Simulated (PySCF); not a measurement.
H$_{2}$O$_{2}$Zn, triplet, at a GFN2-xTB geometry (such geometries of metal compounds can be far from the true shape) (a higher spin typed on purpose: for a closed-shell molecule this is an excited state); PBE/def2-SVP in PySCF.

This input is right and runs as meant.

PySCF was given this input:
```python
from pyscf import gto, scf, dft

mol = gto.M(
    atom='''
Zn   -0.11575550    0.65403390   -0.01602038
O     1.15703791   -0.85931186   -0.34038196
H     1.03069488   -1.52025164   -1.02095577
O    -0.79488944   -1.18687483    0.39050273
H    -0.45521746   -1.73127188    1.10060093
''',
    basis='def2-svp',
    spin=2,
    verbose=4,
)

mf = dft.UKS(mol)
mf.xc = 'pbe'
mf.kernel()
```

It converges to -1930.14403 Eh.

Edit:
```diff
 mf = dft.UKS(mol)
-mf.xc = 'pbe'
+mf.xc = 'pbe,'
 mf.kernel()
```

**Question.** Predict the outcome of the edited job.

**Answer.** A comma was put behind the name, which keeps the exchange part alone. The run ends without an error, but with the wrong result: -1928.12824 Eh against -1930.14403 Eh for the correct input (2.02 Eh). Sign: functional in use `'pbe,'` in place of `'pbe'`. <S^2> hardly moves (2.005 against 2.003).

Edit:
```diff
 mf = dft.UKS(mol)
-mf.xc = 'pbe'
+mf.xc = ',pbe'
 mf.kernel()
```

**Question.** Predict the outcome of the edited job.

**Answer.** A comma was put ahead of the name, which keeps the correlation part alone. The run doesn't converge: `SCF not converged.`.
